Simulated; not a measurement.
Ionisation ladder of nobelium, from No to No21+. Each ion is in the ground configuration listed by NIST, and IE = E(next ion) - E(this ion). All-electron calculation, scalar-relativistic Kohn-Sham, PBEsol, spin-polarised, spherical densities, finite nucleus; open shells are filled with parallel spins first (spin-orbit coupling, left out, can overturn this in heavy ions); Fermi nuclear charge, rms radius 5.9 fm (estimated from 0.836 A^(1/3) + 0.57 fm). Program: a radial shooting solver on a logarithmic mesh with Libxc functionals.

| species | configuration | E (hartree) | IE, Delta-SCF (eV) | IE, NIST (eV) | kind | error (eV) |
|---|---|---|---|---|---|---|
| No | [Rn] 5f14 7s2 | -36533.2955 | 6.651 | 6.626 | exp. | +0.025 |
| No+ | [Rn] 5f14 7s1 | -36533.0511 | 13.033 | 12.93 | theory | +0.103 |
| No2+ | [Rn] 5f14 | -36532.5721 | 28.609 | 25.8 | semi-emp. | +2.809 |
| No3+ | [Rn] 5f13 | -36531.5208 | 44.837 | 41.5 | semi-emp. | +3.337 |
| No4+ | [Rn] 5f12 | -36529.8731 | 62.408 | 60 | theory | +2.408 |
| No5+ | [Rn] 5f11 | -36527.5796 | 81.125 | 74 | theory | +7.125 |
| No6+ | [Rn] 5f10 | -36524.5984 | 100.86 | 97 | theory | +3.9 |
| No7+ | [Rn] 5f9 | -36520.8920 | 121.50 | 119 | theory | +2.5 |
| No8+ | [Rn] 5f8 | -36516.4268 | 142.98 | 140 | theory | +3.0 |
| No9+ | [Rn] 5f7 | -36511.1724 | 171.02 | 170 | theory | +1.0 |
| No10+ | [Rn] 5f6 | -36504.8873 | 194.50 | 187 | theory | +7.5 |
| No11+ | [Rn] 5f5 | -36497.7397 | 218.68 | 216 | theory | +2.7 |
| No12+ | [Rn] 5f4 | -36489.7035 | 171.80 | 246 | theory | -74.2 |
| No13+ | [Hg] 5f7 6p2 | -36483.3898 | 237.68 | 267 | theory | -29.3 |
| No14+ | [Hg] 5f7 6p1 | -36474.6551 | 255.62 | 285 | theory | -29.4 |
| No15+ | [Hg] 5f7 | -36465.2613 | 293.59 | 312 | theory | -18.4 |
| No16+ | [Hg] 5f6 | -36454.4721 | 320.05 | 341 | theory | -20.9 |
| No17+ | [Hg] 5f5 | -36442.7103 | 347.13 | 367 | theory | -19.9 |
| No18+ | [Hg] 5f4 | -36429.9537 | 374.78 | 394 | theory | -19.2 |
| No19+ | [Hg] 5f3 | -36416.1807 | 403.00 | 422 | theory | -19.0 |
| No20+ | [Hg] 5f2 | -36401.3708 | 431.76 | 448 | theory | -16.2 |
| No21+ | [Hg] 5f1 | -36385.5040 | 461.03 | 475 | theory | -14.0 |

Reference values: NIST Atomic Spectra Database (exp. = measured, semi-emp. = semi-empirical, theory = theoretical value adopted there). The ionisation energy per charge of the ion left behind rises most, in proportion, at No2+ ([Rn] 5f14), from 6.516 to 9.536 eV. Against the entries that are not theoretical the mean signed error is +6.4 % and the largest +10.9 %. Open shells are spherical and high-spin; term and fine-structure splittings are not resolved. Spin-orbit splitting is averaged out at the scalar-relativistic level. Where the value falls from one ion to the next, the NIST configurations are not the lowest of this model.

Timing: 23 timed runs behind this took 0.32 to 0.51 s of wall time each (median 0.36 s), on one thread (processor not recorded).
